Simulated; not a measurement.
Harmonic frequencies (cm⁻¹) at PBE0-D4/def2-TZVP from the program: 60, 110, 229, 343, 512, 566, 599, 626, 659, 694, 986, 1938, 1951, 2197, 2218.

**Question.** Which molecule is it?
A. `S[S][GeH3]`
B. `O=C1N[Si]1(O)F`
C. `C=C1[SiH2][Te]1`
D. `[F][SnH2][AsH2]`

**Answer.** D.

Wall times of runs on species here: PBE0-D4/def2-TZVP vibrational analysis (4 runs), 2 to 3.4 min each. They ran on 2 to 4 threads of various AMD EPYC, Arm Neoverse and Intel Xeon processors. Shared hosts; development build.
